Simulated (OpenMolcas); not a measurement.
# Pa4+: effect of the metal basis and ligand basis

Pa4+ with 8 ligands (fluoride) in square antiprismatic coordination (D4d) at 2.32 Å, a polar angle of 64.2° against the regular 57.3°. A charge of +0.5 e stands 2.6 Å behind each ligand.

```
Program             : OpenMolcas 26.06
Method              : SS-CASPT2, IPEA 0.25 Eh, imaginary shift 0.1 Eh (closed shells correlated: 6s 6p and the ligand valence shells)
Spin-orbit coupling : RASSI with atomic mean-field integrals over the reference wave functions
```

Fixed: active space 1 electron in 7 orbitals (5f), DKH2 Hamiltonian.

Energies in cm-1 above the lowest state or level, χT in cm3 K/mol.

```
Run   Metal basis  Ligand basis  Ground state  First state of that spin  First gap with spin-orbit (degeneracies)  Width of lowest J  χT at 300 K                     Cost
  A  ANO-RCC-VDZP  ANO-RCC-VDZP      2S+1 = 2                      1130                               1470 (2, 2)               3045        0.483   roughly 4 core-minutes
  B  ANO-RCC-VTZP  ANO-RCC-VTZP      2S+1 = 2                       970                               1470 (2, 2)               3033        0.485  roughly 40 core-minutes
```

Against A, the width of the lowest J multiplet changes by -0.4 % in B.

Costs are those of the CASPT2 steps.

Over all roots computed the reference weight is 0.66 in A, 0.64 in B; a low but even weight reflects the number of correlated electrons. Splittings of an f shell from a small cluster at a set distance can be off by tens of per cent, mostly too small. No measured value stands beside these numbers; the geometry is a model, was not optimised and need not be the one that this ion takes.

A state without a sure symmetry label is named by its multiplicity alone.

Hardware used for the timed runs behind this: one thread of Arm Neoverse V1. The hosts were shared with other jobs.
